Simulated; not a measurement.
Program: an electronic-structure code. Geometries: PBE0-D4/def2-TZVP. ΔE: electronic, gas phase. CCSD(T)/CBS adds triple-zeta CCSD(T) − MP2 to the extrapolated MP2 energy (def2 sets, frozen cores). Functionals use def2-TZVPP. B3LYP here is the variant with VWN-RPA as its local correlation; programs differ in this. Each species was taken in one conformer, which may not be the lowest.

Consider the redistribution: `O[SiH](F)[SiH2]F` + `O[SiH2]OC(O)F` → `OC(F)O[SiH2]F` + `O[SiH2][SiH](O)F`.

| level | ΔE (kJ/mol) | difference from CCSD(T)/CBS |
| --- | --- | --- |
| r2SCAN-D4 | -0.1 | 1.3 |
| PBE0-D4 | -1.3 | 0.1 |
| ωB97M-V | -0.7 | 0.7 |
| B2PLYP | -1.1 | 0.3 |
| PBE0 | -1.2 | 0.2 |
| B3LYP | -0.5 | 0.9 |
| SCS-MP2/def2-TZVPP | -1.6 | -0.2 |
| CCSD(T)/def2-TZVPP | -1.7 | -0.3 |
| HF/def2-QZVPP | -0.9 | 0.5 |
| MP2/def2-QZVPP | -1.8 | -0.4 |
| CCSD(T)/CBS | -1.4 | 0 |

Largest T1 diagnostic among the species: 0.012.

CCSD(T)/CBS has its own doubt, a few kJ/mol and more with outer-core shells, so smaller differences from it don't rank the levels.

Wall times of runs on species here (9 to 11 atoms): PBE0-D4/def2-TZVPP single point (4 runs), 1.9 to 3.6 s each; CCSD(T)/def2-TZVPP single point (4 runs), 80 s to 5.9 min each. They ran on 4 threads of various Arm Neoverse and Intel Xeon processors (where recorded). Some hosts were shared, so the times are rough. The program was a development build.
